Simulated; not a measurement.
Fractional charge and spin in the 6s shell of astatine: the spin-up occupation runs from 0 to 1 and the spin-down occupation from 0 to 1; the fullest corner is At+, [Xe] 4f14 5d10 6p(up 2, down 2) 6s(up 1, down 1). Method: scalar-relativistic Kohn-Sham, PBE, spin-polarised, spherical densities, finite nucleus; Fermi nuclear charge, rms radius of each element as measured or else 0.836 A^(1/3) + 0.57 fm; computed with a radial shooting solver on a logarithmic mesh with Libxc functionals. Energy (eV) above the fullest corner. The planes named below are the two flat planes that join the four corners, with an edge along up + down = one added electron.

down \ up       0    0.25     0.5    0.75       1
0          76.655  64.678  53.374  42.735  32.755
0.25       64.678  53.428  42.841  32.911  23.628
0.5        53.374  42.841  32.963  23.729  15.132
0.75       42.735  32.911  23.729  15.182   7.260
1          32.755  23.628  15.132   7.260   0.000

Corners above the fullest one (they belong to At2+ and the next ion): (up 1, down 0) 32.755 eV, (up 0, down 1) 32.755 eV, (up 0, down 0) 76.655 eV. With half an added electron in each spin the energy lies 0.208 eV from the planes, and with half an added electron in spin up alone -1.331 eV. The planes are only a guide here: the flat-plane condition holds for ground states with one frontier orbital, while this shell lies below other occupied shells, so the corners above the fullest one are inner-hole states and not the ground states of those ions.

Timing: 15 timed runs behind this needed 0.38 to 0.39 s of wall time each (median 0.38 s), on one thread (processor not recorded).
